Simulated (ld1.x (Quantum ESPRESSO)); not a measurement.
**Cutoff test, At, ultrasoft**

```
Element                 : astatine (At)
Generator               : ld1.x (Quantum ESPRESSO) 7.5
Type                    : ultrasoft
Functional              : LDA (PZ)
Relativity              : fully relativistic
Frozen core             : [Xe] 4f14
Valence charge          : 17
Reference configuration : 5d10 6s2 6p3.5 (charge +1.5)
Partial waves           : 6s (bound): rcut 1.25, rcutus 1.65 bohr; 6s channel at -1.9 Ry: rcut 1.25, rcutus 1.65 bohr; 6p (bound): rcut 1.70, rcutus 2.05 bohr; 6p channel at 0.15 Ry: rcut 1.70, rcutus 2.05 bohr; 5d (bound): rcut 1.20, rcutus 1.40 bohr; 5d channel at -3.45 Ry: rcut 1.20, rcutus 1.40 bohr
Local potential         : all-electron potential smoothed inside 1.30 bohr (lloc = -1)
Core correction         : Bessel-smoothed model core inside 1.45 bohr
Augmentation charge     : built from norm-conserving waves at rcut, not smoothed further
```

Open shells are filled in proportion to 2j + 1 (rel_dist='average').

The pseudo-atom Hamiltonian at the reference potential is diagonalised in spherical Bessel functions j_l(qr) that vanish at 20 bohr, with q² up to the cutoff. All-electron valence levels (Ry): 6s -2.4003, 6p1/2 -1.5868, 6p3/2 -1.3202, 5d3/2 -4.0995, 5d5/2 -3.8088.

Q: How do the lowest levels (Ry) of each channel move with the cutoff, and are there ghosts?

A:

| cutoff (Ry) | s #1 | s #2 | s #3 | p1/2 #1 | p1/2 #2 | p1/2 #3 | p3/2 #1 | p3/2 #2 | p3/2 #3 | d3/2 #1 | d5/2 #1 | d5/2 #2 | f #1 | Σ f·Δε (mRy) |
| --- | --- | --- | --- | --- | --- | --- | --- | --- | --- | --- | --- | --- | --- | --- |
| 8 | -4.6661 | -2.1894 | -0.5568 | -1.5861 | -0.4235 | -0.1840 | -1.3149 | -0.3757 | -0.1688 | -1.3543 | -1.3256 | -0.3050 | -0.1825 | 26316.5 |
| 12 | -6.9272 | -2.3841 | -0.5998 | -1.5866 | -0.4237 | -0.1840 | -1.3188 | -0.3764 | -0.1691 | -1.9558 | -1.8853 | -0.3574 | -0.1859 | 20152.8 |
| 18 | -9.0567 | -2.3987 | -0.6063 | -1.5866 | -0.4237 | -0.1840 | -1.3203 | -0.3769 | -0.1692 | -2.8196 | -2.6764 | -0.4178 | -0.1900 | 11918.0 |
| 30 | -11.5921 | -2.3999 | -0.6064 | -1.5868 | -0.4237 | -0.1840 | -4.3573 | -1.3202 | -0.3768 | -3.7565 | -3.5139 | -0.4752 | -0.1965 | 3143.6 |
| 40 | -13.3588 | -2.4001 | -0.6064 | -2.6160 | -1.5868 | -0.4237 | -5.9306 | -1.3202 | -0.3768 | -4.0495 | -3.7658 | -0.4929 | -0.1997 | 459.6 |
| 50 | -14.0788 | -2.4002 | -0.6065 | -4.1326 | -1.5868 | -0.4237 | -6.6659 | -1.3202 | -0.3768 | -4.0950 | -3.8048 | -0.4962 | -0.2016 | 43.3 |
| 60 | -14.2832 | -2.4003 | -0.6065 | -4.6596 | -1.5868 | -0.4237 | -6.9193 | -1.3202 | -0.3768 | -4.0983 | -3.8077 | -0.4966 | -0.2024 | 12.3 |
| 80 | -14.3695 | -2.4003 | -0.6065 | -5.0108 | -1.5868 | -0.4237 | -7.0865 | -1.3202 | -0.3768 | -4.0989 | -3.8082 | -0.4967 | -0.2029 | 7.3 |
| 110 | -14.3929 | -2.4003 | -0.6065 | -5.0666 | -1.5868 | -0.4237 | -7.1134 | -1.3202 | -0.3768 | -4.0995 | -3.8088 | -0.4967 | -0.2030 | 1.4 |
| 140 | -14.3947 | -2.4003 | -0.6065 | -5.0692 | -1.5868 | -0.4237 | -7.1144 | -1.3202 | -0.3768 | -4.0996 | -3.8088 | -0.4967 | -0.2030 | 0.5 |
| 180 | -14.3948 | -2.4003 | -0.6065 | -5.0695 | -1.5868 | -0.4237 | -7.1146 | -1.3202 | -0.3768 | -4.0996 | -3.8089 | -0.4967 | -0.2030 | 0.3 |
| 400 | -14.3950 | -2.4003 | -0.6065 | -5.0695 | -1.5868 | -0.4237 | -7.1146 | -1.3202 | -0.3768 | -4.0996 | -3.8089 | -0.4967 | -0.2030 | 0.0 |

Result: ghost states, extra bound levels that the all-electron valence spectrum of the same l lacks: s at -195.9 eV, p3/2 at -96.8 eV, p1/2 at -69.0 eV (a true bound ghost makes a file unfit for plane-wave use); 10 mRy is reached at 80 Ry and 1 mRy at 140 Ry.

Cost: the run behind this took 2.7 s (wall time) on one thread (processor not recorded).
